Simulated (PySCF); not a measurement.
**Structure revision by computed shifts**

A compound C$_{5}$H$_{2}$F$_{4}$O$_{2}$ gives the data below (simulated from a calculation) and was assigned the structure `FC1=COC=C(C(F)(F)F)O1`.

¹³C{¹H} NMR (computed): δ 166.1 (C), 165.1 (C), 131.1 (C), 126.9 (CH), 77.3 (CH).

¹H NMR (400 MHz, computed): δ 6.75 (m, 1H), 5.23 (m, 1H).

[PySCF 2.14: shieldings: GIAO PBE0/pcSseg-1; geometry from GFN2-xTB; equivalent nuclei averaged; one computed conformer; no solvent; non-relativistic Hamiltonian]

Referencing at the same level of theory: ¹H and ¹³C against TMS.

Q: Compare with the shifts computed for the proposed structure, pairing carbons in order of shift.

A: Atom-mapped SMILES (the numbers label the heavy atoms): `[F:1][C:2]1=[CH:3][O:4][CH:5]=[C:6]([C:7]([F:8])([F:9])[F:10])[O:11]1`. Each H is labelled by its parent atom.

| atom | computed for proposal | given list | difference |
| --- | --- | --- | --- |
| C2 | 167.0 | 166.1 | +0.9 |
| C5 | 138.7 | 165.1 | -26.4 |
| C6 | 135.7 | 131.1 | +4.6 |
| C7 | 128.7 | 126.9 | +1.8 |
| C3 | 113.5 | 77.3 | +36.2 |

The rms difference is 20.2 ppm and the largest +36.2 ppm at C3 (alkene carbon bearing oxygen). The carbon types in order of shift don't match either: C, CH, C, C, CH for the proposal against C, C, C, CH, CH in the data. The proposal doesn't fit.

Q: Which isomer fits?

A: SMILES O=C1O[C@@H](C(F)(F)F)C=C1F.

- Carbon types of the structure: 3 × C, 2 × CH, which accounts for all hydrogens.
- δC 166.1: ester carbonyl carbon; lone-pair donation from the attached heteroatom keeps it upfield of a ketone carbonyl.
- δC 165.1: α carbon of a C=C–C=O unit.
- δC 131.1: CF3 carbon; 3 electronegative neighbours deshield it.
- δC 77.3: allylic sp3 CH bonded to O; the inductive effect lowers its shielding.

Other isomers checked: FC1=C(C(F)(F)F)OC=CO1 (rms 21.7 ppm).

The data come from this structure; uniqueness wasn't tested.

Splittings by ¹⁹F in the carbon and heteronuclear signals aren't shown, as no couplings were computed. Shifts are as computed. Against solution values, carbons near 30 ppm lie about +3 ppm off and those near 130 ppm about +5 ppm. Of 1211 compounds with measured shifts, 218 miss one by over three times the rms of a fit or turn the order of signals round; such compounds aren't used in these exercises. No couplings were computed; multiplicities are counted from neighbouring protons, with m where these are inequivalent, close in shift, in a saturated or five-membered ring or joined by F or P, and br s for small geminal =CH2 splittings.

Time and hardware: 3 timed runs behind this (PBE0/pcSseg-1 NMR shielding; inputs of 13 atoms) took 30 to 54 s of wall time each, on one thread of various Arm Neoverse processors. The hosts were shared with other jobs, which can slow a run.
